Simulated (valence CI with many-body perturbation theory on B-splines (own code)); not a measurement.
**Forbidden lines of Fl CVIII**

Level of theory: valence CI with perturbative core correlation (CI+MBPT): five valence electrons over a frozen Dirac-Fock core [He], a basis of 11 s, 11 p, 10 d, 8 f, 5 g, 2 h functions for each j, with the one-electron correlation potential Σ1, the two-electron term Σ2, the three-electron term Σ3, Breit, model QED; selected CI, second order for the rest, scaled by the run's own slope (own B-spline code, finite nucleus).

The last digits are not significant, and no measured levels were compared; by estimate large intervals hold to a few tenths of a per cent, small ones and those within an open d or f shell to about a per cent. Among the levels kept, up to 5100 cm⁻¹ of a level comes from second order outside the variational space, and about a tenth of that is noise between levels of different J, which matters for small intervals. The start configuration was taken from a lighter ion of the sequence.

Lines 51 to 100 of 106 in falling wavelength, among levels below 38809 eV, chosen from the decays that carry over 1 % of a level's rate. Wavelengths and rates use the calculated energies. Electric multipoles are in the length gauge, E1 and E2 with the static RPA response of the core. S is in atomic units (e²a₀⁴ for E2 and M2, e²a₀⁶ for E3), for M1 in squared Bohr magnetons. Weak lines are less certain than strong ones. Lines between different terms over intervals too small for the method are left out, as are lines whose strength nearly cancels.

Levels are named by their leading jj configuration (3d3/2^4 stands for four electrons in 3d with j = 3/2), which in mixed levels can hold well under half, so a name can repeat and another be missing. Letters in brackets count levels of one name in rising energy.

| λ vac (Å) | Upper | Lower | Type | A (s⁻¹) | S (a.u.) |
| --- | --- | --- | --- | --- | --- |
| 0.6238 | (2s^2 2p1/2 2p3/2 3p1/2) J=3/2 [b] | (2s^2 2p1/2 2p3/2^2) J=3/2 | M1 | 2.96e+12 | 1.06e-01 |
| 0.6238 | (2s^2 2p1/2 2p3/2 3p1/2) J=3/2 [b] | (2s^2 2p1/2 2p3/2^2) J=3/2 | E2 | 2.46e+12 | 8.30e-07 |
| 0.5318 | (2s^2 2p1/2 2p3/2 3p3/2) J=3/2 [b] | (2s^2 2p1/2 2p3/2^2) J=1/2 | E2 | 7.82e+12 | 1.19e-06 |
| 0.5318 | (2s^2 2p1/2 2p3/2 3p3/2) J=5/2 [b] | (2s^2 2p1/2 2p3/2^2) J=1/2 | E2 | 7.88e+12 | 1.80e-06 |
| 0.5318 | (2s 2p1/2^2 2p3/2 3p3/2) J=7/2 | (2s 2p1/2^2 2p3/2^2) J=5/2 | E2 | 1.41e+13 | 4.27e-06 |
| 0.5314 | (2s 2p1/2^2 2p3/2 3p3/2) J=1/2 [b] | (2s 2p1/2^2 2p3/2^2) J=3/2 | E2 | 2.46e+13 | 1.86e-06 |
| 0.5313 | (2s^2 2p1/2^2 3p3/2) J=3/2 | (2s^2 2p1/2^2 2p3/2) J=3/2 | E2 | 1.97e+13 | 2.97e-06 |
| 0.5312 | (2s 2p1/2^2 2p3/2 3p3/2) J=3/2 [a] | (2s 2p1/2^2 2p3/2^2) J=5/2 | E2 | 9.62e+12 | 1.45e-06 |
| 0.5305 | (2s^2 2p1/2 2p3/2 3p3/2) J=5/2 [a] | (2s^2 2p1/2 2p3/2^2) J=5/2 | E2 | 3.13e+12 | 7.05e-07 |
| 0.5304 | (2s^2 2p1/2 2p3/2 3p3/2) J=7/2 | (2s^2 2p1/2 2p3/2^2) J=5/2 | E2 | 1.41e+13 | 4.24e-06 |
| 0.5304 | (2s^2 2p1/2 2p3/2 3p3/2) J=1/2 [a] | (2s^2 2p1/2 2p3/2^2) J=5/2 | E2 | 5.13e+12 | 3.84e-07 |
| 0.5304 | (2s^2 2p1/2 2p3/2 3p3/2) J=3/2 [a] | (2s^2 2p1/2 2p3/2^2) J=5/2 | E2 | 1.09e+13 | 1.63e-06 |
| 0.5303 | (2s^2 2p1/2 2p3/2 3p3/2) J=5/2 [a] | (2s^2 2p1/2 2p3/2^2) J=3/2 | E2 | 1.26e+13 | 2.84e-06 |
| 0.5302 | (2s 2p1/2^2 2p3/2 3p3/2) J=1/2 [a] | (2s 2p1/2^2 2p3/2^2) J=5/2 | E2 | 2.29e+13 | 1.71e-06 |
| 0.5302 | (2s^2 2p1/2 2p3/2 3p3/2) J=1/2 [a] | (2s^2 2p1/2 2p3/2^2) J=3/2 | E2 | 1.07e+13 | 8.01e-07 |
| 0.5301 | (2s^2 2p1/2 2p3/2 3p3/2) J=3/2 [a] | (2s^2 2p1/2 2p3/2^2) J=3/2 | E2 | 4.73e+12 | 7.07e-07 |
| 0.5279 | (2s^2 2p1/2 2p3/2 3p3/2) J=1/2 [b] | (2s^2 2p1/2 2p3/2^2) J=5/2 | E2 | 2.51e+13 | 1.84e-06 |
| 0.5277 | (2s^2 2p1/2 2p3/2 3p3/2) J=1/2 [b] | (2s^2 2p1/2 2p3/2^2) J=3/2 | E2 | 1.47e+13 | 1.07e-06 |
| 0.5130 | (2s 2p1/2^2 2p3/2 3d5/2) J=9/2 | (2s 2p1/2^2 2p3/2^2) J=5/2 | M2 | 2.68e+12 | 8.49e-07 |
| 0.5130 | (2s 2p1/2^2 2p3/2 3d5/2) J=9/2 | (2s 2p1/2^2 2p3/2^2) J=5/2 | E3 | 1.79e+11 | 5.33e-08 |
| 0.5113 | (2s^2 2p1/2 2p3/2 3d5/2) J=9/2 | (2s^2 2p1/2 2p3/2^2) J=5/2 | M2 | 2.68e+12 | 8.37e-07 |
| 0.5113 | (2s^2 2p1/2 2p3/2 3d5/2) J=9/2 | (2s^2 2p1/2 2p3/2^2) J=5/2 | E3 | 1.82e+11 | 5.29e-08 |
| 0.5113 | (2s^2 2p1/2 2p3/2 3d5/2) J=7/2 [a] | (2s^2 2p1/2 2p3/2^2) J=3/2 | M2 | 2.34e+12 | 5.83e-07 |
| 0.3917 | (2s^2 2p1/2^2 4p3/2) J=3/2 | (2s^2 2p1/2^2 2p3/2) J=3/2 | E2 | 7.65e+12 | 2.52e-07 |
| 0.3870 | (2s^2 2p1/2^2 4f5/2) J=5/2 | (2s^2 2p1/2^2 2p3/2) J=3/2 | E2 | 2.08e+13 | 9.66e-07 |
| 0.3854 | (2s^2 2p1/2^2 4f7/2) J=7/2 | (2s^2 2p1/2^2 2p3/2) J=3/2 | E2 | 8.56e+13 | 5.20e-06 |
| 0.3493 | (2s^2 2p1/2^2 5p3/2) J=3/2 | (2s^2 2p1/2^2 2p3/2) J=3/2 | E2 | 3.85e+12 | 7.14e-08 |
| 0.3474 | (2s^2 2p1/2^2 5f5/2) J=5/2 | (2s^2 2p1/2^2 2p3/2) J=3/2 | E2 | 1.50e+13 | 4.06e-07 |
| 0.3472 | (2s^2 2p1/2 2p3/2 3p3/2) J=5/2 [a] | (2s^2 2p1/2^2 2p3/2) J=3/2 | M1 | 5.34e+12 | 4.97e-02 |
| 0.3472 | (2s^2 2p1/2 2p3/2 3p3/2) J=5/2 [a] | (2s^2 2p1/2^2 2p3/2) J=3/2 | E2 | 3.14e+12 | 8.48e-08 |
| 0.3472 | (2s^2 2p1/2 2p3/2 3p3/2) J=7/2 | (2s^2 2p1/2^2 2p3/2) J=3/2 | E2 | 2.36e+13 | 8.49e-07 |
| 0.3471 | (2s^2 2p1/2 2p3/2 3p3/2) J=1/2 [a] | (2s^2 2p1/2^2 2p3/2) J=3/2 | E2 | 8.02e+12 | 7.22e-08 |
| 0.3471 | (2s^2 2p1/2 2p3/2 3p3/2) J=1/2 [a] | (2s^2 2p1/2^2 2p3/2) J=3/2 | M1 | 3.68e+12 | 1.14e-02 |
| 0.3471 | (2s^2 2p1/2 2p3/2 3p3/2) J=3/2 [a] | (2s^2 2p1/2^2 2p3/2) J=3/2 | E2 | 1.57e+13 | 2.83e-07 |
| 0.3467 | (2s^2 2p1/2^2 5f7/2) J=7/2 | (2s^2 2p1/2^2 2p3/2) J=3/2 | E2 | 5.46e+13 | 1.95e-06 |
| 0.3466 | (2s^2 2p1/2 2p3/2 3p3/2) J=3/2 [b] | (2s^2 2p1/2^2 2p3/2) J=3/2 | M1 | 5.17e+12 | 3.19e-02 |
| 0.3466 | (2s^2 2p1/2 2p3/2 3p3/2) J=3/2 [b] | (2s^2 2p1/2^2 2p3/2) J=3/2 | E2 | 3.45e+12 | 6.16e-08 |
| 0.3466 | (2s^2 2p1/2 2p3/2 3p3/2) J=5/2 [b] | (2s^2 2p1/2^2 2p3/2) J=3/2 | E2 | 1.65e+13 | 4.43e-07 |
| 0.3461 | (2s^2 2p1/2 2p3/2 3p3/2) J=1/2 [b] | (2s^2 2p1/2^2 2p3/2) J=3/2 | E2 | 1.11e+13 | 9.83e-08 |
| 0.3461 | (2s^2 2p1/2 2p3/2 3p3/2) J=1/2 [b] | (2s^2 2p1/2^2 2p3/2) J=3/2 | M1 | 2.70e+12 | 8.31e-03 |
| 0.3404 | (2s 2p1/2^2 2p3/2 3d3/2) J=5/2 [a] | (2s^2 2p1/2^2 2p3/2) J=3/2 | E2 | 1.05e+14 | 2.58e-06 |
| 0.3404 | (2s 2p1/2^2 2p3/2 3d3/2) J=7/2 | (2s^2 2p1/2^2 2p3/2) J=3/2 | E2 | 1.79e+14 | 5.85e-06 |
| 0.3403 | (2s 2p1/2^2 2p3/2 3d3/2) J=3/2 [a] | (2s^2 2p1/2^2 2p3/2) J=3/2 | E2 | 3.81e+13 | 6.22e-07 |
| 0.3389 | (2s^2 2p1/2 2p3/2 3d5/2) J=7/2 [a] | (2s^2 2p1/2^2 2p3/2) J=3/2 | M2 | 2.35e+12 | 7.52e-08 |
| 0.3389 | (2s^2 2p1/2 2p3/2 3d5/2) J=9/2 | (2s^2 2p1/2^2 2p3/2) J=3/2 | E3 | 9.02e+11 | 1.47e-08 |
| 0.3388 | (2s 2p1/2^2 2p3/2 3d3/2) J=3/2 [b] | (2s^2 2p1/2^2 2p3/2) J=3/2 | E2 | 1.38e+14 | 2.19e-06 |
| 0.3388 | (2s 2p1/2^2 2p3/2 3d3/2) J=5/2 [b] | (2s^2 2p1/2^2 2p3/2) J=3/2 | E2 | 8.50e+13 | 2.03e-06 |
| 0.3386 | (2s 2p1/2^2 2p3/2 3d3/2) J=1/2 [b] | (2s^2 2p1/2^2 2p3/2) J=3/2 | E2 | 1.78e+14 | 1.42e-06 |
| 0.3338 | (2s 2p1/2^2 2p3/2 3d5/2) J=5/2 [a] | (2s^2 2p1/2^2 2p3/2) J=3/2 | E2 | 1.53e+14 | 3.40e-06 |
| 0.3338 | (2s 2p1/2^2 2p3/2 3d5/2) J=7/2 [a] | (2s^2 2p1/2^2 2p3/2) J=3/2 | E2 | 1.23e+14 | 3.64e-06 |

A run of the calculation behind this took 74 s of wall time on one thread of Arm Neoverse V1. The host was shared with other jobs, which can slow a run.
